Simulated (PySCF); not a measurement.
This PySCF input asks for the NMR shieldings of `CCOC[Si@H](C)[SiH3]`, C$_{4}$H$_{14}$OSi$_{2}$; the geometry comes from GFN2-xTB.

```python
import basis_set_exchange as bse
import numpy as np
from pyscf import gto, dft
from pyscf.prop import nmr

atoms = """
C     2.458761    0.542649   -1.720066
C     2.077986    0.683049   -0.255409
O     0.748122    0.255585   -0.089884
C     0.249418    0.378106    1.229330
Si   -1.583217   -0.138148    1.017004
C    -1.692369   -2.022922    1.281827
Si   -2.031292    0.524571   -1.154977
H     3.478203    0.885524   -1.874412
H     1.782951    1.133015   -2.333204
H     2.380762   -0.497622   -2.024321
H     2.173564    1.733232    0.067456
H     2.746819    0.076575    0.377644
H     0.362491    1.413141    1.579216
H     0.827538   -0.255558    1.914033
H    -2.342425    0.483434    2.123967
H    -1.403949   -2.309570    2.290317
H    -1.039042   -2.549026    0.590545
H    -2.703605   -2.383076    1.115782
H    -1.586539    1.893096   -1.436112
H    -1.434778   -0.344368   -2.171832
H    -3.478319    0.515256   -1.423726
"""
names = dict.fromkeys(["C", "O", "Si", "H"], "pcSseg-1")
basis = {el: gto.basis.parse(bse.get_basis(n, elements=[el], fmt="nwchem")) for el, n in names.items()}
mol = gto.M(atom=atoms, basis=basis, charge=0, verbose=0)
mf = dft.RKS(mol, xc="PBE0")
mf.grids.level = 2
mf.grids.alignment = dft.numint.BLKSIZE   # the property module wants whole blocks of grid points
mf.conv_tol = 1e-9
mf.kernel()

calc = nmr.RKS(mf)   # GIAO
C = mf.mo_coeff
Co = C[:, mf.mo_occ > 0]
resp = mf.gen_response(singlet=True, hermi=2)
def vind(x):   # induced exchange potential for any number of trial vectors
    d = np.einsum("pi,xij,qj->xpq", C, 2 * x.reshape(-1, C.shape[1], Co.shape[1]), Co, optimize=True)
    return np.einsum("xpq,pi,qj->xij", resp(d - d.transpose(0, 2, 1)), C, Co, optimize=True).ravel()
mo1, _ = nmr.rhf.solve_mo1(calc, with_cphf=vind)
sigma = calc.kernel(mo1)
for i, s in enumerate(sigma):   # ppm
    print("%2d %-2s %9.2f" % (i, mol.atom_pure_symbol(i), np.trace(s) / 3))
```

Task: Give the expected output.

Result: 
```
 0 C     168.95
 1 C     111.68
 2 O     293.02
 3 C     121.73
 4 Si    383.76
 5 C     191.73
 6 Si    465.30
 7 H      30.74
 8 H      30.25
 9 H      30.27
10 H      28.29
11 H      28.12
12 H      28.47
13 H      28.32
14 H      27.24
15 H      31.29
16 H      31.32
17 H      31.56
18 H      28.40
19 H      28.27
20 H      28.48
```

These numbers come from an equivalent density-fitted implementation of the same equations, which agrees with the script to about 0.01 ppm for H and up to a few tenths of a ppm for heavy atoms, so last digits may differ.

Task: Turn these shieldings into chemical shifts. References, each an isolated molecule treated in the same way: 13C (186.93 ppm), 29Si (349.16 ppm), 1H (31.72 ppm) vs TMS; 17O (336.08 ppm) vs H2O.

Result: Averaging equivalent atoms: C 1: 75.2; C 3: 65.2; C 0: 18.0; C 5: -4.8; O 2: 43.1; Si 4: -34.6; Si 6: -116.1; H 14: 4.47; H 11: 3.60; H 10: 3.42; H 13: 3.39; H 18/19/20: 3.33; H 12: 3.24; H 7/8/9: 1.30; H 15/16/17: 0.33 ppm. Experimental scales use liquid or dissolved standards, which lie at an offset from isolated H2O (liquid H2O: subtract about 36 ppm).

Size and cost of the density-fitted run: 203 basis functions, 66 s wall time on 1 thread of an Arm Neoverse N1, shared host; peak memory 0.85 GiB.
